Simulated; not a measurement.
## Worked example: C5H15GeN → C4H9 + CH6GeN

Gas-phase species: C5H15GeN `C[N]([GeH3])C(C)(C)C`, singlet; C4H9 (tert-butyl radical) `C[C](C)C`, doublet; CH6GeN `C[N][GeH3]`, doublet. The bond broken is the one whose loss leaves C4H9 `C[C](C)C`, relaxed to its own shape; its unpaired electron may spread away from that site.

Shapes, held fixed at every level: PBE0-D4/def2-TZVP. Flexible molecules stand in one conformer, not always the lowest. Programs: an electronic-structure code. Electronic energies: no zero-point or thermal term.

At CCSD(T)/def2-TZVPP; 1 Eh = 2625.50 kJ/mol:

```
 species   energy (Eh)
C5H15GeN  -2329.463662
    C4H9   -157.493269
  CH6GeN  -2171.834794
```

Problem. Work out ΔE of the reaction at this level.

Solution. 
1. Products less reactants: (-157.493269) + (-2171.834794) − [(-2329.463662)] = 0.135599 Eh = +356.0 kJ/mol.

Other levels give +180.4 (HF/def2-TZVPP) to +399.4 kJ/mol (MP2/def2-TZVPP). No measured value is set beside it here. Open shells run unrestricted. Relativity is left out for Ge. Outer-core shells of Ge are correlated, in sets that cover them unevenly. The median of the other correlated levels is +327.6 kJ/mol.

Time and hardware: 20 timed runs behind this (inputs of 9 to 22 atoms) took 2.6 s to 11 min of wall time each (median 16 s), on 4 to 5 threads of various AMD EPYC, Arm Neoverse and Intel Xeon processors, plus one NVIDIA H100 GPU for 6 of the runs. The hosts and some GPUs were shared with other jobs. The program was a development build.
